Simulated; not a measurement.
Species: Pu. Configuration: [Rn] 5f6 7s2. Method: scalar-relativistic Kohn-Sham, SCAN, spin-unpolarised, spherical densities, finite nucleus; meta-GGA in the generalised Kohn-Sham scheme; Fermi nuclear charge, rms radius 5.8948 fm; computed with a radial shooting solver on a logarithmic mesh with Libxc functionals.

Local quantities along the radius. ELF = 1/(1 + alpha^2) is the electron localisation function; alpha = (tau - tau_W)/tau_unif compares the Pauli kinetic energy density with that of the uniform gas; s = |grad rho|/(2 (3 pi^2)^(1/3) rho^(4/3)) is the reduced gradient; r v_xc is r times the local exchange-correlation potential (hartree bohr, multiplicative part alone); 4 pi r^2 rho is in e/bohr. tau is taken from the large components.

| r (bohr) | ELF | alpha | s | r v_xc | 4 pi r^2 rho |
|---|---|---|---|---|---|
| 0.001187 | 0.999 | 0.02263 | 0.8672 | -0.2025 | 30.62 |
| 0.001648 | 0.999 | 0.02772 | 0.7647 | -0.2454 | 45.27 |
| 0.002269 | 0.999 | 0.03587 | 0.6992 | -0.2969 | 64.07 |
| 0.003125 | 0.997 | 0.05011 | 0.6640 | -0.3581 | 86.64 |
| 0.004304 | 0.994 | 0.07731 | 0.6576 | -0.4278 | 110.2 |
| 0.005927 | 0.982 | 0.1351 | 0.6788 | -0.5058 | 129.2 |
| 0.008228 | 0.928 | 0.2777 | 0.7229 | -0.6082 | 136.8 |
| 0.01133 | 0.720 | 0.6229 | 0.7501 | -0.7292 | 130.2 |
| 0.0156 | 0.399 | 1.227 | 0.6458 | -0.8496 | 120.3 |
| 0.02149 | 0.367 | 1.315 | 0.3851 | -0.6570 | 128.5 |
| 0.02959 | 0.621 | 0.7820 | 0.2823 | -1.065 | 162.5 |
| 0.04108 | 0.744 | 0.5870 | 0.3826 | -1.121 | 186.1 |
| 0.05657 | 0.524 | 0.9526 | 0.4755 | -0.8944 | 163.3 |
| 0.07791 | 0.364 | 1.322 | 0.2794 | -1.089 | 148.7 |
| 0.1073 | 0.656 | 0.7242 | 0.2352 | -1.544 | 177.7 |
| 0.1478 | 0.599 | 0.8189 | 0.4365 | -0.9630 | 151.9 |
| 0.2051 | 0.321 | 1.454 | 0.2492 | -1.397 | 111.0 |
| 0.2825 | 0.687 | 0.6743 | 0.2252 | -1.893 | 130.9 |
| 0.389 | 0.566 | 0.8760 | 0.5140 | -0.7495 | 86.69 |
| 0.5357 | 0.334 | 1.412 | 0.3707 | -1.463 | 45.25 |
| 0.7377 | 0.646 | 0.7397 | 0.3754 | -1.680 | 38.12 |
| 1.016 | 0.430 | 1.150 | 0.5377 | -1.511 | 21.77 |
| 1.41 | 0.469 | 1.065 | 0.5305 | -1.193 | 12.26 |
| 1.942 | 0.488 | 1.024 | 0.7912 | -1.084 | 6.147 |
| 2.675 | 0.205 | 1.968 | 1.137 | -0.7834 | 2.150 |
| 3.683 | 0.235 | 1.804 | 1.071 | -1.028 | 0.8820 |
| 5.072 | 0.665 | 0.7093 | 1.620 | -0.9754 | 0.3829 |
| 7.041 | 0.669 | 0.7036 | 3.786 | -0.3189 | 0.08018 |
| 9.697 | 0.109 | 2.859 | 11.63 | 0.7391 | 0.005995 |
| 13.35 | 0.000 | 59.85 | 51.12 | -0.04173 | 0.0001269 |

On this mesh the ELF has minima near r = 0.018, 0.078, 0.21, 0.54, 1.2, 3.1 bohr, which separate the shells, and maxima near 0.041 (0.74), 0.13 (0.70), 0.33 (0.71), 0.74 (0.65), 1.7 (0.53), 6.0 (0.74).

Timing: the calculation behind this took 0.23 s on one thread (processor not recorded).
